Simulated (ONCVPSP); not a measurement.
Building the ONCV potential for W (PBE, scalar-relativistic).

ONCVPSP 4.0.1 was run on this input:

```
# ATOM AND REFERENCE CONFIGURATION
# atsym  z   nc   nv     iexc    psfile
  W 74.00    9    5        4      upf
#
#   n    l    f
    1    0    2.00
    2    0    2.00
    2    1    6.00
    3    0    2.00
    3    1    6.00
    3    2   10.00
    4    0    2.00
    4    1    6.00
    4    2   10.00
    4    3   14.00
    5    0    2.00
    5    1    6.00
    5    2    4.00
    6    0    2.00
#
# PSEUDOPOTENTIAL AND OPTIMIZATION
# lmax
    3
#
#   l,   rc,      ep,       ncon, nbas, qcut
    0    1.35    0.00    4    8   10.80
    1    0.55    0.00    4    8   16.80
    2    2.55    0.00    3    8    6.90
    3    0.80    0.00    3    7   24.50
#
# LOCAL POTENTIAL
# lloc, lpopt,  rc(5),   dvloc0
    4    5    0.40    4.00
#
# VANDERBILT-KLEINMAN-BYLANDER PROJECTORs
# l, nproj, debl
    0    2    0.80
    1    1    0.50
    2    2    1.50
    3    2    1.40
#
# MODEL CORE CHARGE
# icmod, fcfact, rcfact
    3    4.50    1.50
#
# LOG DERIVATIVE ANALYSIS
# epsh1, epsh2, depsh
   -4.00    5.00    0.02
#
# OUTPUT GRID
# rlmax, drl
    6.00    0.01
#
# TEST CONFIGURATIONS
# ncnf
    4
# nvcnf
#   n    l    f
    5
    4    3   14.00
    5    0    2.00
    5    1    6.00
    5    2    4.00
    6    0    1.00
#
    5
    4    3   14.00
    5    0    2.00
    5    1    6.00
    5    2    4.00
    6    0    0.00
#
    5
    4    3   14.00
    5    0    2.00
    5    1    6.00
    5    2    3.00
    6    0    0.00
#
    5
    4    3   13.00
    5    0    2.00
    5    1    6.00
    5    2    5.00
    6    0    1.00
#
```

Command:

```bash
oncvpsp.x < W.dat > W.out
```

Resulting log (shortened: citation, most of the input echo, consistency checks and plot data are left out):

```
ONCVPSP  (Optimized Norm-Conservinng Vanderbilt PSeudopotential)
scalar-relativistic version 4.0.1

#   n    l    f        energy (Ha)
    1    0    2.00    -2.5540165E+03
    2    0    2.00    -4.4081250E+02
    2    1    6.00    -3.8546869E+02
    3    0    2.00    -1.0152223E+02
    3    1    6.00    -8.5135760E+01
    3    2   10.00    -6.6302367E+01
    4    0    2.00    -2.0944040E+01
    4    1    6.00    -1.5570103E+01
    4    2   10.00    -8.7621447E+00
    4    3   14.00    -1.2203271E+00
    5    0    2.00    -2.9058909E+00
    5    1    6.00    -1.5876493E+00
    5    2    4.00    -1.6464925E-01
    6    0    2.00    -2.0995059E-01

Reference configufation results
  iterations    36
  all-electron total energy (Ha)   -1.61425134D+04

Begin loop to  construct optimized pseudo wave functions
and semi-local pseudopoentials for all angular momenta

Calculating optimized projector #   1

 for l=   0

    Fraction of norm inside rc  0.809025
    Optimizing pswf for qcut=  10.81 a_B^-1,  ecut=  58.46 Ha
    Residual kinetic energy error=  4.41D-08 Ha
 ERROR pspot:  first pseudo wave function has node,          program will stop
 ERROR pspot: try changing psp parameters for this l
```

The run stopped because the optimised pseudo-wave of the first projector has a node, so the radial equation cannot be inverted for a potential.

The run took about 0.33 s on one core of a shared server CPU.
